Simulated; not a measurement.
Bh IV, 104 electrons, occupied as [Rn] 5f14 6d4. All-electron calculation, Dirac Kohn-Sham, PBEsol, spin-unpolarised, spherical densities, finite nucleus; open shells fill j = l - 1/2 first; Fermi nuclear charge, rms radius 5.97 fm (estimated from 0.836 A^(1/3) + 0.57 fm). Program: a radial shooting solver on a logarithmic mesh with Libxc functionals.

Normalised radial functions P(r) = r R(r) (large component), r in bohr:

```
   r/bohr * 6s1/2, o 6p1/2, + 6p3/2 (the largest magnitude, 1.18, reaches the edge; | marks zero, & curves that meet)
  0.00135                             +o *
 0.001572                             +o *
  0.00183                             +o  *
  0.00213                             +o  *
  0.00248                             +o  *
 0.002887                             + o *
 0.003361                             + o *
 0.003882                             |+o *
 0.004519                             |+o *
 0.005261                             |+ o*
 0.006124                             |+ &
  0.00713                             |+ *o
   0.0083                             | & o
 0.009662                             |*+ o
  0.01125                             *  + o
   0.0131                            *|  + o
  0.01512                           * |   +o
  0.01761                         *   |   +o
   0.0205                        *    |   +o
  0.02386                        *    |    &
  0.02778                       *     |   o+
  0.03234                        *    | o +
  0.03765                         *   |o +
  0.04383                           & | +
  0.05102                         o   +*
  0.05892                       o   + |   *
   0.0686                      o  +   |     *
  0.07986                      o+     |       *
  0.09297                       &     |       *
   0.1082                        + o  |    *
    0.126                          +  * o
   0.1467                        *    |+    o
   0.1708                   *         |    +   o
   0.1988                  *          |       + o
   0.2296                     *       |      o +
   0.2673                           * |o    +
   0.3111                       o     |+     *
   0.3622                 o      +    |            *
   0.4217               o  +          |              *
   0.4909                 +o          |          *
   0.5715                   +      o  |*
   0.6653                  *       +  |       o
   0.7745        *                    |     +          o
   0.8945   *                         |              +        o
    1.041  *                          |                    +    o
    1.212      *                      |                      +o
    1.411            *                |                  o  +
    1.643                  *          |             o    +
    1.913                       *     |        o    +
    2.227                          *  |    o   +
    2.592                            *| o  +
    3.018                             *o +
    3.485                             &+
    4.057                             &
    4.723                             &
    5.499                             &
    6.401                             &
```

6s1/2: eigenvalue -124.43 eV, 5 radial nodes at r = 0.0113, 0.0490, 0.127, 0.276, 0.580 bohr, <r> = 1.06 bohr, 90 % of the charge inside 1.49 bohr. 6p1/2: eigenvalue -93.336 eV, 4 radial nodes at r = 0.0394, 0.119, 0.274, 0.597 bohr, <r> = 1.14 bohr, 90 % of the charge inside 1.64 bohr. 6p3/2: eigenvalue -65.467 eV, 4 radial nodes at r = 0.0515, 0.143, 0.321, 0.698 bohr, <r> = 1.39 bohr, 90 % of the charge inside 1.99 bohr.

The calculation behind this took 0.27 s on one thread of Arm Neoverse N1. The host was shared with other jobs, which can slow a run.
